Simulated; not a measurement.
`F[SiH](F)C(F)(F)F` + HCl → `F[SiH](Cl)C(F)(F)F` + H–F at 500 K and 1 bar (ligand exchange at the Si–F bond).

Computed with an electronic-structure code on PBE0-D4/def2-TZVP structures; ΔE is electronic, products minus reactants. CCSD(T)/CBS adds triple-zeta CCSD(T) − MP2 to the extrapolated MP2 energy (def2 sets, frozen cores). This one scheme is used for every species.

```json
{"species": "`F[SiH](F)C(F)(F)F`", "CCSD(T)/CBS energy (Eh)": "-826.82390", "H − E (kJ/mol)": "124.1", "S (J/(mol·K))": "429.2"}
{"species": "HCl", "CCSD(T)/CBS energy (Eh)": "-460.38127", "H − E (kJ/mol)": "32.5", "S (J/(mol·K))": "201.9"}
{"species": "`F[SiH](Cl)C(F)(F)F`", "CCSD(T)/CBS energy (Eh)": "-1186.79275", "H − E (kJ/mol)": "122.2", "S (J/(mol·K))": "441.6"}
{"species": "H–F", "CCSD(T)/CBS energy (Eh)": "-100.39570", "H − E (kJ/mol)": "39.4", "S (J/(mol·K))": "188.7"}
```

H − E and S are ideal-gas, rigid-rotor, harmonic terms from PBE0-D4/def2-TZVP, for one conformer and one mirror image of each species. 1 Eh = 2625.50 kJ/mol, R = 8.31446 J/(mol·K).

By hand: ΔE, ΔH, ΔS and ΔG.

ΔE = (-1186.79275) + (-100.39570) − (-826.82390) − (-460.38127) = 0.01672 Eh = 43.9 kJ/mol. Δ(H − E) = 122.2 + 39.4 − 124.1 − 32.5 = 5.0, so ΔH = 48.9 kJ/mol. ΔS = 441.6 + 188.7 − 429.2 − 201.9 = -0.8 J/(mol·K). ΔG = 48.9 − 500 × (-0.8)/1000 = 49.3 kJ/mol.

By hand: the equilibrium constant, and the temperature at which ΔG would vanish if ΔH and ΔS stayed fixed.

log₁₀ K = −ΔG/(RT ln 10) = -5.2. ΔH and −TΔS have one sign here, so there is no such temperature. One of them is within its doubt of zero, so this could turn.

The number of gas molecules stays the same, so ΔS is small and ΔH decides. A doubt of 5 kJ/mol in ΔE shifts log₁₀ K by 0.5 here. Other conformers and mirror images would add mixing entropy, several J/(mol·K) or more a flexible species. Modes under 60 cm⁻¹, often nearly free rotors, make the harmonic entropy too high. These are equilibria of isolated gas molecules and say nothing of rates. Largest T1 diagnostic: 0.013 (customary marks: 0.02 for closed shells, 0.045 for open ones).

Wall times of runs on species here (2 to 8 atoms): PBE0-D4/def2-TZVP relaxation (4 runs), 0.65 to 44 s each; PBE0-D4/def2-TZVP vibrational analysis (4 runs), 1.2 s to 2.7 min each. They ran on 2 to 4 threads of Arm Neoverse V2 (where recorded). Some hosts were shared, and the program was a development build.
